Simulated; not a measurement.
Values are calculated unless marked as measured or tabulated.
All-electron atom: Bh+ in [Rn] 5f14 6d4 7s2. Level of theory: Dirac Kohn-Sham, Slater X-alpha with alpha = 0.588, spin-unpolarised, spherical densities, finite nucleus; open shells fill j = l - 1/2 first; Fermi nuclear charge, rms radius 5.97 fm (estimated from 0.836 A^(1/3) + 0.57 fm) (a radial shooting solver on a logarithmic mesh with Libxc functionals).

X-ray form factor f0, the Fourier transform of the density (f0(0) = 106):

| sin(theta)/lambda (1/angstrom) | f0 (electrons) |
|---|---|
| 0.05 | 104.684 |
| 0.1 | 101.208 |
| 0.15 | 96.557 |
| 0.2 | 91.545 |
| 0.25 | 86.582 |
| 0.3 | 81.816 |
| 0.4 | 73.058 |
| 0.5 | 65.475 |
| 0.6 | 59.082 |
| 0.8 | 49.286 |
| 1 | 42.287 |
| 1.25 | 35.869 |
| 1.5 | 30.866 |
| 2 | 23.034 |

Time and hardware: the run behind this took 0.22 s of wall time on one thread (processor not recorded).
